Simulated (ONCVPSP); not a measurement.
**Pseudopotential generation for promethium (Pm): ONCV, PBE, scalar-relativistic.**

| Quantity | Value |
| --- | --- |
| Element | promethium (Pm) |
| Generator | ONCVPSP 4.0.1 |
| Type | optimised norm-conserving Vanderbilt (ONCV) |
| Functional | PBE |
| Relativity | scalar-relativistic |
| Frozen core | [Kr] 4d10 |
| Valence charge | 15 |
| Reference configuration | 4f5 5s2 5p6 6s2 |
| Partial waves | 5s+6s: rc 2.50 bohr, ncon 3, nbas 6, qcut 6.2 1/bohr, 3 projectors, debl 1.3 Ha; 5p: rc 1.60 bohr, ncon 4, nbas 7, qcut 4.5 1/bohr, 3 projectors, debl 2.2 Ha; d scattering state at 0.05 Ha: rc 2.10 bohr, ncon 5, nbas 8, qcut 5.4 1/bohr, 1 projector; 4f: rc 1.55 bohr, ncon 4, nbas 8, qcut 11.3 1/bohr, 1 projector |
| Local potential | polynomial inside 1.00 bohr (lpopt 4, dvloc0 -1 Ha) |
| Core correction | none |

All-electron outer shells of the reference configuration (PBE, scalar-relativistic, ld1.x):

```
shell  level (eV)  outermost node (bohr)  outermost maximum (bohr)
   5s      -41.87                   0.70                      1.29
   5p      -22.67                   0.75                      1.46
   6s       -3.54                   1.74                      3.72
   4f       -2.15                      –                      0.64
```

Q: Estimate the cutoffs (Ha) at which the residual kinetic energy of the hardest occupied pseudo-wave falls to 1 and 0.1 mHa per electron.

A: 54 Ha and 60 Ha.

Q: What does a ghost test show?

A: Ghosts flagged at negative energy: s at -10.8 eV; GHOST(+) flagged for p at 205.7 eV. A true bound ghost makes a file unfit for plane-wave use.

Q: Which valence shell sets the plane-wave cutoff?

A: 4f: 54 Ha for 1 mHa per electron, against 45 Ha for 5p.

Tests left out (the all-electron energies of this program are off by 10 to 40 meV for near-neutral 4f atoms).

Timing: the ONCVPSP run behind this needed 6.7 s (wall time) on one thread (processor not recorded).
